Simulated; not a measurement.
Values are calculated unless marked as measured or tabulated.
Q: Mt, configuration [Rn] 5f14 6d6.5 7s2 7d0.5 (fractional occupations, a model configuration). Code: a radial shooting solver on a logarithmic mesh with Libxc functionals. Model: Dirac Kohn-Sham, PBEsol, spin-unpolarised, spherical densities, point nucleus; open shells fill j = l - 1/2 first. Some entries of the table are withheld. Estimate them.

orbital  occ.  eigenvalue (hartree)  <1/r> (bohr^-1)  <r^2> (bohr^2)
1s1/2       2             -6573.849            178.2       0.0001531
2s1/2       2             -1318.127            47.13        0.002191
2p1/2       2             -1275.679            46.76        0.001439
2p3/2       4             -932.7170            27.82        0.002592
3s1/2       2             -350.0624            16.53         0.01445
3p1/2       2             -331.2322            16.34         0.01274
3p3/2       4             -248.7873            11.29         0.01874
3d3/2       4             -221.9502            11.20         0.01376
3d5/2       6             -207.4526            10.41         0.01528
4s1/2       2             -98.26191            7.019         0.06523
4p1/2       2             -89.47714            6.874         0.06381
4p3/2       4             -66.25044            5.155         0.08830
4d3/2       4             -53.31718            4.988         0.08426
4d5/2       6             -49.47898            4.709         0.09131
4f5/2       6             -32.46935            4.491         0.07909
4f7/2       8             -31.35347            4.387         0.08221
5s1/2       2                   (1)            3.222          0.2555
5p1/2       2             -20.91106            3.096          0.2679
5p3/2       4             -14.41022            2.429          0.3690
5d3/2       4              -9.10555            2.221          0.4234
5d5/2       6              -8.17711            2.105          0.4607
6s1/2       2              -4.24679            1.397           1.112
6p1/2       2              -2.96741            1.273           1.308
5f5/2       6              -2.02723            1.700          0.6922
5f7/2       8              -1.84679            1.654          0.7290
6p3/2       4              -1.72997           0.9845           1.982
7s1/2       2              -0.40894           0.4914           7.622
6d3/2       4                   (2)           0.6997           4.014
6d5/2     2.5                   (3)           0.6429           4.759
7d3/2     0.5              -0.01606          0.07351           269.8
7d5/2       0              -0.01589          0.07245           274.7

A: 
(1) 5s1/2 eigenvalue (hartree): -24.69872
(2) 6d3/2 eigenvalue (hartree): -0.38744
(3) 6d5/2 eigenvalue (hartree): -0.30353

Run time: the run behind this took 0.29 s of wall time on one thread of Arm Neoverse V2. The host was shared with other jobs, which can slow a run.
